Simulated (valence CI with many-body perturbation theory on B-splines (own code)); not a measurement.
**E1 transitions of Md⁶⁹⁺**

Calculated by valence CI with perturbative core correlation (CI+MBPT): four valence electrons over a frozen Dirac-Fock core [Ar] 3d10, a basis of 11 s, 11 p, 9 d, 7 f, 5 g, 2 h, 1 i functions for each j, with the one-electron correlation potential Σ1 (screened to all orders), the two-electron term Σ2, the three-electron term Σ3, Breit, model QED; selected single and double excitations, second order for the rest (own B-spline code, finite nucleus).

No measured spectrum was set against this ion. As an estimate, large intervals hold to a few tenths of a per cent, small ones and those within an open d or f shell to about a per cent.

Lines 151 to 200 of 246 in falling wavelength, among levels below 13283 × 10³ cm⁻¹, chosen from the strongest by gf and those to the six lowest levels. Wavelengths and rates use the calculated energies. Electric multipoles are in the length gauge, E1 and E2 with the static RPA response of the core. Weak lines are less certain than strong ones. Lines between different terms over intervals too small for the method are left out, as are lines whose strength nearly cancels. The highest levels of a list are the least certain.

Levels are named by their leading jj configuration (3d3/2^4 stands for four electrons in 3d with j = 3/2), which in mixed levels can hold well under half, so a name can repeat and another be missing. Letters in brackets count levels of one name in rising energy.

| λ vac (nm) | Upper | Lower | A (s⁻¹) | S (a.u.) with core polarisation | S without |
| --- | --- | --- | --- | --- | --- |
| 1.734 | (4s 4p1/2 4p3/2^2) J=2 [b] | (4s^2 4p1/2 4p3/2) J=2 | 1.01e+13 | 1.30e-01 | 1.36e-01 |
| 1.733 | (4s 4p1/2 4p3/2 4d3/2) J=1 [b] | (4s^2 4p1/2 4d3/2) J=2 | 4.29e+12 | 3.31e-02 | 3.46e-02 |
| 1.728 | (4s 4p1/2 4p3/2 4d3/2) J=2 [c] | (4s^2 4p1/2 4d3/2) J=2 | 8.73e+11 | 1.11e-02 | 1.16e-02 |
| 1.728 | (4s 4p1/2 4p3/2^2) J=1 [b] | (4s^2 4p1/2 4p3/2) J=2 | 9.08e+12 | 6.94e-02 | 7.26e-02 |
| 1.726 | (4s 4p1/2 4p3/2 4d5/2) J=1 [c] | (4s^2 4p1/2 4d5/2) J=2 | 3.25e+12 | 2.47e-02 | 2.59e-02 |
| 1.726 | (4s 4p1/2 4p3/2 4d5/2) J=2 [c] | (4s^2 4p1/2 4d5/2) J=3 | 5.97e+12 | 7.56e-02 | 7.91e-02 |
| 1.724 | (4s 4p1/2 4p3/2 4d3/2) J=1 [c] | (4s^2 4p1/2 4d3/2) J=2 | 6.54e+12 | 4.96e-02 | 5.19e-02 |
| 1.724 | (4s 4p1/2 4p3/2 4d3/2) J=3 [c] | (4s^2 4p1/2 4d3/2) J=2 | 7.19e+12 | 1.27e-01 | 1.33e-01 |
| 1.723 | (4p1/2^2 4p3/2^2) J=2 | (4s 4p1/2^2 4p3/2) J=2 | 3.58e+12 | 4.52e-02 | 4.72e-02 |
| 1.722 | (4s 4p1/2 4p3/2^2) J=1 [a] | (4s^2 4p1/2 4p3/2) J=1 | 7.19e+12 | 5.43e-02 | 5.68e-02 |
| 1.721 | (4s 4p1/2 4p3/2 4d5/2) J=3 [d] | (4s^2 4p1/2 4d5/2) J=3 | 6.33e+12 | 1.12e-01 | 1.17e-01 |
| 1.721 | (4s 4p1/2 4p3/2 4d5/2) J=2 [c] | (4s^2 4p1/2 4d5/2) J=2 | 7.57e+11 | 9.52e-03 | 9.95e-03 |
| 1.719 | (4s 4p1/2 4p3/2^2) J=2 [b] | (4s^2 4p1/2 4p3/2) J=1 | 1.09e+11 | 1.36e-03 | 1.42e-03 |
| 1.715 | (4s 4p1/2 4p3/2 4d5/2) J=2 [d] | (4s^2 4p1/2 4d5/2) J=3 | 2.60e+12 | 3.23e-02 | 3.38e-02 |
| 1.713 | (4s 4p1/2 4p3/2^2) J=1 [b] | (4s^2 4p1/2 4p3/2) J=1 | 3.88e+12 | 2.88e-02 | 3.02e-02 |
| 1.710 | (4s 4p1/2 4p3/2 4d5/2) J=2 [d] | (4s^2 4p1/2 4d5/2) J=2 | 5.25e+12 | 6.48e-02 | 6.78e-02 |
| 1.690 | (4s 4p1/2 4p3/2 4d3/2) J=1 [a] | (4s 4p1/2^2 4p3/2) J=1 | 8.63e+04 | 6.16e-10 | 8.75e-10 |
| 1.689 | (4s 4p1/2 4p3/2 4d3/2) J=0 [a] | (4s 4p1/2^2 4p3/2) J=1 | 9.66e+11 | 2.30e-03 | 2.40e-03 |
| 1.687 | (4s 4p1/2 4p3/2 4d3/2) J=2 [a] | (4s 4p1/2^2 4p3/2) J=1 | 4.87e+11 | 5.77e-03 | 6.04e-03 |
| 1.677 | (4s 4p1/2 4p3/2 4d3/2) J=1 [d] | (4s^2 4p1/2 4d3/2) J=2 | 1.80e+11 | 1.26e-03 | 1.31e-03 |
| 1.671 | (4s 4p1/2 4p3/2 4d3/2) J=2 [d] | (4s^2 4p1/2 4d3/2) J=2 | 1.60e+12 | 1.84e-02 | 1.93e-02 |
| 1.641 | (4s 4p1/2 4p3/2 4d3/2) J=1 [a] | (4s 4p1/2^2 4p3/2) J=2 | 1.35e+11 | 8.85e-04 | 9.28e-04 |
| 1.639 | (4s 4p1/2 4p3/2 4d3/2) J=2 [a] | (4s 4p1/2^2 4p3/2) J=2 | 9.77e+11 | 1.06e-02 | 1.11e-02 |
| 1.629 | (4s 4p1/2 4p3/2 4d3/2) J=3 [a] | (4s 4p1/2^2 4p3/2) J=2 | 2.12e+11 | 3.17e-03 | 3.32e-03 |
| 1.624 | (4s 4p1/2 4p3/2 4d3/2) J=2 [b] | (4s 4p1/2^2 4p3/2) J=1 | 1.79e+11 | 1.90e-03 | 1.99e-03 |
| 1.611 | (4s 4p1/2 4p3/2 4d3/2) J=1 [b] | (4s 4p1/2^2 4p3/2) J=1 | 4.61e+11 | 2.85e-03 | 2.99e-03 |
| 1.607 | (4s 4p1/2 4p3/2 4d3/2) J=2 [c] | (4s 4p1/2^2 4p3/2) J=1 | 5.84e+10 | 5.98e-04 | 6.24e-04 |
| 1.604 | (4s 4p1/2 4p3/2 4d3/2) J=1 [c] | (4s 4p1/2^2 4p3/2) J=1 | 1.83e+10 | 1.12e-04 | 1.17e-04 |
| 1.594 | (4s^2 4d3/2^2) J=2 | (4s^2 4p1/2 4d3/2) J=1 | 1.50e+13 | 1.50e-01 | 1.57e-01 |
| 1.578 | (4s 4p1/2 4p3/2 4d3/2) J=2 [b] | (4s 4p1/2^2 4p3/2) J=2 | 1.94e+12 | 1.88e-02 | 1.97e-02 |
| 1.576 | (4s 4p1/2 4p3/2 4d5/2) J=2 [b] | (4s^2 4p1/2 4d3/2) J=1 | 1.48e+12 | 1.43e-02 | 1.49e-02 |
| 1.574 | (4s^2 4p3/2 4d3/2) J=2 | (4s^2 4p1/2 4p3/2) J=2 | 1.05e+13 | 1.01e-01 | 1.06e-01 |
| 1.570 | (4s^2 4p3/2 4d3/2) J=3 | (4s^2 4p1/2 4p3/2) J=2 | 1.16e+13 | 1.55e-01 | 1.62e-01 |
| 1.569 | (4s 4p1/2 4p3/2 4d3/2) J=3 [b] | (4s 4p1/2^2 4p3/2) J=2 | 8.67e+12 | 1.16e-01 | 1.21e-01 |
| 1.568 | (4s^2 4p3/2 4d3/2) J=1 | (4s^2 4p1/2 4p3/2) J=2 | 1.84e+12 | 1.05e-02 | 1.10e-02 |
| 1.566 | (4s 4p1/2 4p3/2 4d3/2) J=1 [b] | (4s 4p1/2^2 4p3/2) J=2 | 7.82e+12 | 4.45e-02 | 4.67e-02 |
| 1.564 | (4s^2 4d3/2^2) J=0 | (4s^2 4p1/2 4d3/2) J=1 | 2.94e+13 | 5.55e-02 | 5.82e-02 |
| 1.563 | (4s 4p1/2 4p3/2 4d3/2) J=1 [d] | (4s 4p1/2^2 4p3/2) J=1 | 1.86e+13 | 1.05e-01 | 1.10e-01 |
| 1.562 | (4s 4p1/2 4p3/2 4d3/2) J=2 [c] | (4s 4p1/2^2 4p3/2) J=2 | 1.47e+13 | 1.39e-01 | 1.46e-01 |
| 1.561 | (4s^2 4p3/2 4d3/2) J=2 | (4s^2 4p1/2 4p3/2) J=1 | 7.05e+12 | 6.62e-02 | 6.94e-02 |
| 1.560 | (4s 4p1/2 4p3/2 4d3/2) J=1 [c] | (4s 4p1/2^2 4p3/2) J=2 | 5.70e+12 | 3.20e-02 | 3.36e-02 |
| 1.559 | (4s 4p1/2 4p3/2 4d3/2) J=3 [c] | (4s 4p1/2^2 4p3/2) J=2 | 4.85e+12 | 6.35e-02 | 6.66e-02 |
| 1.557 | (4s 4p1/2 4p3/2 4d3/2) J=2 [d] | (4s 4p1/2^2 4p3/2) J=1 | 1.12e+13 | 1.05e-01 | 1.10e-01 |
| 1.557 | (4s 4p1/2 4p3/2 4d5/2) J=2 [a] | (4s^2 4p1/2 4d3/2) J=2 | 1.33e+08 | 1.24e-06 | 1.28e-06 |
| 1.556 | (4s^2 4p3/2 4d3/2) J=0 | (4s^2 4p1/2 4p3/2) J=1 | 1.41e+13 | 2.62e-02 | 2.75e-02 |
| 1.555 | (4s^2 4p3/2 4d3/2) J=1 | (4s^2 4p1/2 4p3/2) J=1 | 1.30e+13 | 7.27e-02 | 7.62e-02 |
| 1.554 | (4s 4p1/2 4p3/2 4d3/2) J=0 [b] | (4s 4p1/2^2 4p3/2) J=1 | 1.44e+13 | 2.67e-02 | 2.80e-02 |
| 1.552 | (4s^2 4p1/2 4d3/2) J=1 | (4s^2 4p1/2^2) J=0 | 1.98e+13 | 1.10e-01 | 1.15e-01 |
| 1.541 | (4s 4p1/2 4p3/2 4d5/2) J=3 [a] | (4s^2 4p1/2 4d3/2) J=2 | 3.19e+08 | 4.03e-06 | 4.23e-06 |
| 1.534 | (4s^2 4d3/2^2) J=2 | (4s^2 4p1/2 4d3/2) J=2 | 1.19e+13 | 1.06e-01 | 1.11e-01 |

Time and hardware: the run behind this took 2.5 min of wall time on one thread of Intel Xeon 6975P-C (Granite Rapids). The host was shared with other jobs.
